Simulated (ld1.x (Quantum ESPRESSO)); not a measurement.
# Np (Z = 93), PAW: configuration errors across variants

ld1.x (Quantum ESPRESSO) 7.5 input, shortened:

```
&input
   title='Np', zed=93., rel=1, dft='PZ', iswitch=3,
   config='[Rn] 5f4 6d1 7s2 7p0'
 /
 &inputp
   pseudotype=3, lpaw=.true., tm=.true., lloc=-1, rcloc=1.40,
   nlcc=.true., new_core_ps=.true.,
   which_augfun='PSQ', rmatch_augfun_nc=.true.
 /
8
6S  1  0   2.00   0.00  1.90  2.50  0.0
7S  2  0   2.00   0.00  1.90  2.50  0.0
6P  2  1   6.00   0.00  2.30  2.60  0.0
7P  3  1   0.00   0.00  2.30  2.60  0.0
6D  3  2   1.00   0.00  3.40  4.05  0.0
6D  3  2   0.00   2.90  3.40  4.05  0.0
5F  4  3   4.00   0.00  1.45  1.60  0.0
5F  4  3   0.00   0.65  1.45  1.60  0.0
 &test
   configts(1)='5f4 6s2 6p6 6d1 7s2 7p0'
 /
```

All-electron excitation energies from the reference (eV): (1) 5f4 6s2 6p6 6d1 7s1 7p0 7.048; (2) 5f4 6s2 6p6 6d1 7s0 7p0 19.605; (3) 5f4 6s2 6p6 6d0 7s0 7p0 38.180; (4) 5f4 6s2 6p6 6d2 7s0 7p0 8.754.

The default core radius of the base comes out at 1.08 bohr.

On the changes marked as counting shells twice: ld1.x takes every shell without a wave as core, so the model core holds the marked electrons as well and exchange and correlation see them twice. This cancels in the reference configuration, but the file is broken for other ones, and its errors say nothing about a proper core correction.

The overlap operator is not positive definite (basis up to 400 Ry) in “base”, “core correction Bessel-smoothed model core inside 1.14 bohr”, “waves 5f (bound): rcut 1.04, rcutus 1.10 bohr; 5f channel at 0.65 Ry: rcut 1.04, rcutus 1.10 bohr”, “local potential all-electron potential smoothed inside 1.80 bohr (lloc = -1)”, “waves 6d (bound): rcut 3.40, rcutus 4.36 bohr; 6d channel at 2.9 Ry: rcut 3.40, rcutus 4.36 bohr”, “wave 6d channel at 2.9 Ry: rcut 3.40, rcutus 4.05 bohr becomes 6d channel at 1.04 Ry: rcut 3.40, rcutus 4.05 bohr”. Such files are unfit for use, however small their errors in these radial tests.

Tests that are not counted but printed errors over 1 eV. “type RRKJ; waves now 6p (bound): rc 2.60 bohr; 6d (bound): rc 4.05 bohr; 5f (bound): rc 1.60 bohr; 6s (bound): rc 2.50 bohr; local potential the s channel; rho0 0.005 (7s counted twice)”: all (the test run did not reproduce the reference configuration, from which every error is measured). “waves 6d (bound): rcut 3.40, rcutus 4.36 bohr; 6d channel at 2.9 Ry: rcut 3.40, rcutus 4.36 bohr”: 5f4 6s2 6p6 6d1 7s1 7p0 (solver errors, printed error -3.6 eV).

3 further variants failed, have other tests or another functional or relativity, and are left out.

A true bound ghost makes a file unfit for plane-wave use even where its test errors are small: the radial tests pick states by their node count and pass the ghost by. Where a test does run into it, the solver fails or the error is huge.

The file “type RRKJ; waves now 6p (bound): rc 2.60 bohr; 6d (bound): rc 4.05 bohr; 5f (bound): rc 1.60 bohr; 6s (bound): rc 2.50 bohr; local potential the s channel; rho0 0.005 (7s counted twice)” misses its own reference levels by 2.0 eV.

Errors AE − PS in meV (a dash: test not solved or not reliable):

```tsv
change	(1)	(2)	(3)	(4)	bound ghosts
base	-3.3	-4.7	-55	-22	s (p not tested, overlap not positive)
type RRKJ; waves now 6p (bound): rc 2.60 bohr; 6d (bound): rc 4.05 bohr; 5f (bound): rc 1.60 bohr; 6s (bound): rc 2.50 bohr; local potential the s channel; rho0 0.005 (7s counted twice)	–	–	–	–	not determined
core correction Bessel-smoothed model core inside 1.14 bohr	-3.3	-4.6	-55	-22	s (p not tested, overlap not positive)
waves 5f (bound): rcut 1.04, rcutus 1.10 bohr; 5f channel at 0.65 Ry: rcut 1.04, rcutus 1.10 bohr	-2.4	-3.7	-15	+19	s (p not tested, overlap not positive)
local potential all-electron potential smoothed inside 1.80 bohr (lloc = -1)	-3.7	-6.8	-9.0	+0.4	s (p not tested, overlap not positive)
waves 6d (bound): rcut 3.40, rcutus 4.36 bohr; 6d channel at 2.9 Ry: rcut 3.40, rcutus 4.36 bohr	–	–	–	–	s (p not tested, overlap not positive)
wave 6d channel at 2.9 Ry: rcut 3.40, rcutus 4.05 bohr becomes 6d channel at 1.04 Ry: rcut 3.40, rcutus 4.05 bohr	-3.8	-9.1	-55	-20	s (p not tested, overlap not positive)
```

Question: Give the same row for: waves 6p (bound): rcut 2.30, rcutus 3.40 bohr; 7p (bound): rcut 2.30, rcutus 3.40 bohr.

Answer: -3.6, -9.6, -101, -9.8; bound ghosts: s (p not tested, overlap not positive). Its overlap operator is not positive definite in a basis up to 400 Ry (lowest eigenvalue p -0.74), so the file is unfit for use: the generalised eigenproblem breaks down once the basis is large enough, and its test numbers describe a broken file.

Cost: 8 timed runs behind this needed 2.4 to 7.3 s of wall time each (median 2.7 s), on one thread (processor not recorded).
